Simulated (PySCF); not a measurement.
## Static response to an electric field

cis-Mo(NH3)2(CO)4, C₄H₆MoN₂O₄ (singlet state).
Structure used (PBE0-D3(BJ)/def2-SVP), in Å, numbered top down from 1:
```
atom  x, y, z in Å
Mo1   -0.3028    0.0008   -0.3039
N2    -0.2074   -0.0033    2.0327
H3    -1.1206   -0.3263    2.3501
H4    -0.0689    0.9174    2.4467
H5     0.4789   -0.6299    2.4528
C6    -0.3016   -0.0065   -2.2570
O7    -0.2994   -0.0105   -3.4156
N8     2.0309   -0.0055   -0.1701
H9     2.3685    0.4170   -1.0344
H10    2.4367   -0.9392   -0.1297
H11    2.4421    0.5344    0.5913
C12   -2.2554    0.0178   -0.3388
O13   -3.4140    0.0268   -0.3578
C14   -0.3750    2.0261   -0.3975
O15   -0.4900    3.1659   -0.5177
C16   -0.4103   -2.0236   -0.3855
O17   -0.5402   -3.1621   -0.5054
```

Level: PBE0/def2-SVPD (PySCF), static field, nuclei fixed, core orbitals frozen in the response. The polarisability tensor in these axes (au):

```
x   119.03   0.45  -4.52
y     0.45 154.85  -0.12
z    -4.52  -0.12 118.87
```

What are the eigenvalues, a third of the trace, and Δα (Δα² = ½Σ(αi − αj)² over the three pairs)?

Principal values 114.43, 123.46 and 154.86 au; mean 130.92 au = 19.40 Å³ = 21.58 × 10⁻⁴⁰ C²·m²/J; Δα = 36.76 au (28 % of the mean).

What is the dipole moment, and where does it point?

(6.96, -0.03, 7.07) D, 9.92 D in size, pointing from the negative to the positive side. Measured along this direction, the outermost atoms are O13 and O7 at the negative end and H11 and H5 at the positive end.

Find the Langevin capture rate constant for H3+ (3.023 u) meeting this molecule (243.938 u), k = 2.342 × 10⁻⁹ cm³/s × √(α in Å³ / reduced mass in u).

The reduced mass is 2.99 u, so k = 5.97 × 10⁻⁹ cm³/s. The formula leaves out the permanent dipole, which adds to the capture rate.

In a dilute gas of rigid molecules at 400 K, how does the orientational term μ²/3kT compare with the electronic polarisability?

In Gaussian units μ²/3kT = 593.49 Å³ against 19.40 Å³, a ratio of 30.59; the Debye molar polarisation (4π/3)N_A(α + μ²/3kT) is 1546.0 cm³/mol, leaving out the vibrational part.

Refractivity n − 1 of an ideal gas of it at 400 K and 1 atm, from the electronic α?

N = p/kT = 1.8347 × 10¹⁹ cm⁻³, so n − 1 = 2π × N × 19.40 × 10⁻²⁴ cm³ = 2236 × 10⁻⁶ at long wavelengths, for an ideal gas.

What depolarisation ratio follows for Rayleigh scattering of linearly polarised light, taking the static tensor?

ρ = 3Δα²/(45ᾱ² + 4Δα²) = 4053.8/(771244 + 5405.1) = 0.00522.

Estimate the molar refractivity from the static electronic polarisability.

Lorentz–Lorenz: R = (4π/3)N_A α = 2.5225 cm³/(mol·Å³) × 19.40 Å³ = 48.9 cm³/mol, in the limit of long wavelengths.

Geometry: PBE0-D3(BJ)/def2-SVP; no solvent, vibrations or thermal averaging. Atoms past krypton carry effective core potentials; spin–orbit coupling is left out.

Cost: the TDDFT PBE0/def2-SVPD run behind this (17 atoms in its input) took 4.8 min (wall time) on one thread of Intel Xeon at 2.5 GHz, with a peak memory of 1.5 GiB. The host was shared with other jobs.
